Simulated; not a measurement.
Nudged elastic band run: C$_{2}$H$_{3}$OSi, charge -1

input.yaml

```yaml
crystal:
  periodic: [false, false, false]
  atoms:
    - { symbol: O, position_ang: [-1.641423, 0.122327, -1.386475] }
    - { symbol: C, position_ang: [-1.025709, 0.519887, -0.384008] }
    - { symbol: C, position_ang: [0.194932, 0.023084, 0.205245] }
    - { symbol: Si, position_ang: [1.163862, -1.383552, -0.424225] }
    - { symbol: H, position_ang: [-1.464991, 1.419973, 0.188428] }
    - { symbol: H, position_ang: [0.495835, 0.596699, 1.106608] }
    - { symbol: H, position_ang: [2.277493, -1.298419, 0.694417] }
total_charge: -1
basis:
  gaussian: { orbitals: def2-SVP }
hamiltonian:
  xc: pbe
neb:
  order_check: false
  images: 7
  f_tol: 0.03
  max_iterations: 60
  final_atoms:
    - { symbol: O, position_ang: [-1.38743097, 0.5322343, -1.03032913] }
    - { symbol: C, position_ang: [-0.88789991, 0.76853883, 0.24477682] }
    - { symbol: C, position_ang: [0.39694326, 0.19114637, 0.39749876] }
    - { symbol: Si, position_ang: [0.94558508, -1.39015386, -0.37227624] }
    - { symbol: H, position_ang: [-2.30932747, 0.83519813, -0.9679998] }
    - { symbol: H, position_ang: [0.94593633, 0.5761491, 1.28397658] }
    - { symbol: H, position_ang: [2.29619268, -1.51311386, 0.444343] }
  initial_path:
    images:
      - { positions_ang: [[-1.641423, 0.122327, -1.386475], [-1.025709, 0.519887, -0.384008], [0.194932, 0.023084, 0.205245], [1.163862, -1.383552, -0.424225], [-1.464991, 1.419973, 0.188428], [0.495835, 0.596699, 1.106608], [2.277493, -1.298419, 0.694417]] }
      - { positions_ang: [[-1.61474882, 0.15594155, -1.32504997], [-0.98993403, 0.54613749, -0.32233083], [0.21683866, 0.04322809, 0.24684889], [1.14436772, -1.36760582, -0.42548922], [-1.58577863, 1.37504494, 0.02838659], [0.54148908, 0.59572333, 1.14720293], [2.28776501, -1.34847057, 0.65042161]] }
      - { positions_ang: [[-1.58807464, 0.18955609, -1.26362494], [-0.95415905, 0.57238799, -0.26065365], [0.23874533, 0.06337218, 0.28845278], [1.12487345, -1.35165965, -0.42675344], [-1.70656627, 1.33011687, -0.13165482], [0.58714316, 0.59474766, 1.18779787], [2.29803702, -1.39852215, 0.60642622]] }
      - { positions_ang: [[-1.56140045, 0.22317064, -1.20219992], [-0.91838408, 0.59863848, -0.19897648], [0.26065199, 0.08351627, 0.33005667], [1.10537917, -1.33571347, -0.42801766], [-1.8273539, 1.28518881, -0.29169624], [0.63279724, 0.59377199, 1.2283928], [2.30830903, -1.44857372, 0.56243083]] }
      - { positions_ang: [[-1.53472627, 0.25678519, -1.14077489], [-0.8826091, 0.62488897, -0.13729931], [0.28255866, 0.10366036, 0.37166056], [1.08588489, -1.31976729, -0.42928189], [-1.94814154, 1.24026075, -0.45173765], [0.67845132, 0.59279632, 1.26898774], [2.31858104, -1.4986253, 0.51843544]] }
      - { positions_ang: [[-1.49790245, 0.32564746, -1.11316345], [-0.8839318, 0.66080144, -0.04178027], [0.31115481, 0.12553187, 0.37812011], [1.05080994, -1.33736393, -0.41503048], [-2.03843802, 1.13899509, -0.58080319], [0.74532257, 0.58863451, 1.27273495], [2.31298395, -1.50224744, 0.49991233]] }
      - { positions_ang: [[-1.46107862, 0.39450974, -1.08555201], [-0.88525451, 0.6967139, 0.05373876], [0.33975096, 0.14740337, 0.38457966], [1.01573499, -1.35496058, -0.40077906], [-2.12873451, 1.03772944, -0.70986872], [0.81219382, 0.58447271, 1.27648216], [2.30738686, -1.50586958, 0.48138922]] }
      - { positions_ang: [[-1.42425479, 0.46337202, -1.05794057], [-0.88657721, 0.73262636, 0.14925779], [0.36834711, 0.16927487, 0.39103921], [0.98066004, -1.37255722, -0.38652765], [-2.21903099, 0.93646378, -0.83893426], [0.87906508, 0.5803109, 1.28022937], [2.30178977, -1.50949172, 0.46286611]] }
      - { positions_ang: [[-1.38743097, 0.5322343, -1.03032913], [-0.88789991, 0.76853883, 0.24477682], [0.39694326, 0.19114637, 0.39749876], [0.94558508, -1.39015386, -0.37227624], [-2.30932747, 0.83519813, -0.9679998], [0.94593633, 0.5761491, 1.28397658], [2.29619268, -1.51311386, 0.444343]] }
```

Launched with:

```bash
$ dft run input.yaml --threads 1 --pin off --max-ram 2048MiB --backend cpu --events-out ev --progress --plain --runs-dir out
```

Output, in part (warnings, iteration lines, the closing report on the highest movable image, with atoms numbered from 0):

```
NEB end point (image 0): max|allowed force component| = 9.591e-3 eV/Å (the criterion of neb.relax_end_points is 1.000e-2)
NEB end point (image 8): max|allowed force component| = 1.222e-2 eV/Å (the criterion of neb.relax_end_points is 1.000e-2)
NEB iter   1: max|band force component| = 5.421e0 eV/Å  barrier→ = 3.5850 eV  barrier← = 1.1858 eV  Δτ_max = 0.1128 Å  (358 SCF iters)
NEB iter   2: max|band force component| = 1.993e0 eV/Å  barrier→ = 3.3066 eV  barrier← = 0.9074 eV  Δτ_max = 0.1045 Å  (236 SCF iters)
NEB iter   3: max|band force component| = 5.861e-1 eV/Å  barrier→ = 3.2408 eV  barrier← = 0.8415 eV  Δτ_max = 0.0808 Å  (235 SCF iters)
NEB iter   4: max|band force component| = 6.043e-1 eV/Å  barrier→ = 3.2394 eV  barrier← = 0.8402 eV  CI = image 5  Δτ_max = 0.0555 Å  (221 SCF iters)
NEB iter   5: max|band force component| = 9.236e-1 eV/Å  barrier→ = 3.2644 eV  barrier← = 0.8651 eV  CI = image 5  Δτ_max = 0.0248 Å  (221 SCF iters)
NEB iter   6: max|band force component| = 4.550e-1 eV/Å  barrier→ = 3.2611 eV  barrier← = 0.8619 eV  CI = image 5  Δτ_max = 0.0108 Å  (229 SCF iters)
NEB iter   7: max|band force component| = 7.084e-2 eV/Å  barrier→ = 3.2601 eV  barrier← = 0.8608 eV  CI = image 5  Δτ_max = 0.0274 Å  (232 SCF iters)
NEB iter   8: max|band force component| = 1.395e-1 eV/Å  barrier→ = 3.2581 eV  barrier← = 0.8589 eV  CI = image 5  Δτ_max = 0.0137 Å  (223 SCF iters)
NEB iter   9: max|band force component| = 7.423e-2 eV/Å  barrier→ = 3.2575 eV  barrier← = 0.8582 eV  CI = image 5  Δτ_max = 0.0137 Å  (226 SCF iters)
NEB iter  10: max|band force component| = 6.712e-2 eV/Å  barrier→ = 3.2569 eV  barrier← = 0.8576 eV  CI = image 5  Δτ_max = 0.0275 Å  (227 SCF iters)
NEB iter  11: max|band force component| = 9.477e-2 eV/Å  barrier→ = 3.2563 eV  barrier← = 0.8570 eV  CI = image 5  Δτ_max = 0.0231 Å  (221 SCF iters)
NEB iter  12: max|band force component| = 6.149e-2 eV/Å  barrier→ = 3.2562 eV  barrier← = 0.8569 eV  CI = image 5  Δτ_max = 0.0045 Å  (221 SCF iters)
NEB iter  13: max|band force component| = 2.990e-2 eV/Å  barrier→ = 3.2562 eV  barrier← = 0.8570 eV  CI = image 5  Δτ_max = 0.0000 Å  (481 SCF iters)
Total energy: -12028.98700576 eV, -442.0571189214 hartree
Atom 0 at    -1.482492     0.398831    -1.246155 Å, force     0.002337     0.000210    -0.007874 eV/Å
Atom 1 at    -0.909554     0.689081    -0.021415 Å, force    -0.006843    -0.000851     0.006474 eV/Å
Atom 2 at     0.338646     0.132600     0.343291 Å, force    -0.001588    -0.010539     0.008470 eV/Å
Atom 3 at     1.021223    -1.406719    -0.394847 Å, force    -0.000732    -0.001142    -0.008425 eV/Å
Atom 4 at    -2.048795     1.059654    -0.472705 Å, force     0.002690     0.000661     0.001155 eV/Å
Atom 5 at     0.782445     0.577527     1.257872 Å, force     0.007814     0.007544    -0.003581 eV/Å
Atom 6 at     2.298526    -1.450974     0.533949 Å, force    -0.003678     0.004116     0.003782 eV/Å
Dipole moment:    -0.152411     0.246065     0.085760 e Å
```

It converged. Neighbouring images differ by up to 1.5 eV, so the band resolves the path poorly. A vibrational analysis at the climbing image gives one clearly imaginary mode, 1641i cm⁻¹: a first-order saddle point. The orbitals stay closed-shell, which can raise the energy where a bond breaks towards radicals; this wasn't checked here. Limits of this set-up: an anion without diffuse functions, the dipole of an ion depends on the origin.

Final band (atoms are numbered from 1 in the order of the input):

| image | path coordinate (Å) | energy (kcal/mol) | C2–H5 (Å) | O1–H5 (Å) |
| --- | --- | --- | --- | --- |
| 0 | 0.00 | 0.0 | 1.15 | 2.05 |
| 1 | 0.30 | 0.9 | 1.15 | 2.04 |
| 2 | 0.60 | 5.4 | 1.15 | 1.97 |
| 3 | 0.90 | 21.7 | 1.13 | 1.76 |
| 4 | 1.20 | 55.3 | 1.15 | 1.47 |
| 5 | 1.50 | 75.1 | 1.28 | 1.16 |
| 6 | 1.78 | 65.7 | 1.52 | 1.00 |
| 7 | 2.06 | 57.0 | 1.76 | 0.97 |
| 8 | 2.34 | 55.3 | 1.87 | 0.97 |

The run took 2.3 min on 1 thread of Arm Neoverse V2, with other jobs on the host, peak memory 0.15 GiB.
